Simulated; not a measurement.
Coupled-cluster diagnostics for the cluster Cr2C2 (the lowest singlet isomer of a short search).

Geometry of the singlet (PBE-D4/def2-SVP):

```xyz
4

Cr   -1.125   -0.417   -0.329
Cr   -0.139   -0.698    1.020
C     0.170    1.035   -0.419
C     1.094    0.080   -0.272
```

Correlated methods freeze 12 core orbitals; core or outer-core shells of Cr are correlated, in sets that lack core-valence functions. The geometry of the singlet was relaxed on an unsound state (restricted singlet, unstable towards broken spin symmetry at other levels and untested here). At PBE0-D4/def2-TZVP a triplet of charge 0 lies 1.61 eV below the restricted singlet, each at its own geometry. That triplet is doubtful there (⟨S²⟩ 3.61, where a pure state has 2.00). The structure comes from a short search, and lower isomers may exist.

Q: Estimate the CCSD(T) correlation energy, the shares of MP2 and (T), T1 and the reference's ⟨S²⟩ for: charge 0, singlet, own geometry in def2-TZVPP; and the rough time on 4 threads of AMD EPYC 9R45 on a shared host.

A: 
| state | basis | correlation (eV) | MP2 share (%) | (T) share (%) | T1 | ⟨S²⟩ (pure) | wall time | remarks |
| --- | --- | --- | --- | --- | --- | --- | --- | --- |
| charge 0, singlet, own geometry | def2-TZVPP | -48.063 | 86.9 | 11.1 | 0.196 | 0.00 (0.00) | 54 s | flagged by the program, large T1 (0.196), restricted SCF unstable |
Customary marks for T1 are 0.02 (closed shells), 0.045 (open shells) and about 0.05 (3d metals). T1 exceeds 0.02 in 1 of 1 rows and 0.045 in 1; the higher it lies, the less the single-reference result can be trusted.
